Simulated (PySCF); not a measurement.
Gas-phase equilibrium of 1 mol NF₃, 23 mol H₂O at 1600 K and 1.01 bar, among 26 species (NH, O₂, F₂, N₂, O, NO, F, HO₂, HOF, H₂O, H, FO, H₂O₂, O₃, HF, H₂, N₂H₂, NH₂OH, N, N₂O, NH₃, F₂O, NO₂, NF₃, NH₂, OH). Only gases are allowed; each row takes one source of thermochemistry for all species, and Cantera finds the minimum.

Method: PySCF energies plus ideal-gas RRHO corrections (1 bar). 'Table' is the NASA 1993 thermochemical table (part measured, part estimated). † marks an energy on the PBE0/def2-TZVP geometry and frequencies. MP2 and CCSD(T) freeze the core. Open shells (unrestricted) among the columns below: O₂ (multiplicity 3); the rest are closed-shell singlets. MP2 isn't extrapolated to the basis-set limit. CCSD(T) isn't extrapolated to the basis-set limit. The harmonic model lacks anharmonicity and excited electronic states, which grow with temperature; levels with a mode under 35 cm⁻¹ are left out.

Molecules larger than those listed are left out. Also missing: (HF)n, which can matter at low temperature or high pressure. Table species left out: FO2, HNO, HNO2, HNO3, H2F2, H3F3, H4F4, NF, NF2, NO3, N2H4.

Mole fractions:

```json
[
 {"thermochemistry": "table", "x H₂O": "0.83", "x HF": "0.12", "x O₂": "0.029", "x N₂": "0.019", "x H₂": "3.2e-5"},
 {"thermochemistry": "BLYP/def2-TZVP†", "x H₂O": "0.83", "x HF": "0.12", "x O₂": "0.029", "x N₂": "0.019", "x H₂": "0.00095"},
 {"thermochemistry": "CCSD(T)/def2-SVP†", "x H₂O": "0.83", "x HF": "0.12", "x O₂": "0.029", "x N₂": "0.019", "x H₂": "0.00040"},
 {"thermochemistry": "CCSD(T)/def2-TZVPP†", "x H₂O": "0.83", "x HF": "0.12", "x O₂": "0.029", "x N₂": "0.019", "x H₂": "5.5e-5"},
 {"thermochemistry": "MP2/def2-TZVPP†", "x H₂O": "0.83", "x HF": "0.12", "x O₂": "0.029", "x N₂": "0.019", "x H₂": "2.3e-5"},
 {"thermochemistry": "PBE0/def2-QZVP†", "x H₂O": "0.83", "x HF": "0.12", "x O₂": "0.029", "x N₂": "0.019", "x H₂": "7.5e-5"},
 {"thermochemistry": "r2SCAN/def2-TZVP†", "x H₂O": "0.83", "x HF": "0.12", "x O₂": "0.029", "x N₂": "0.019", "x H₂": "0.00047"}
]
```
The most sensitive of these is H₂: it spans a factor of 10^1.6 over these rows; at this temperature one factor of ten is RT ln 10 = 31 kJ/mol.
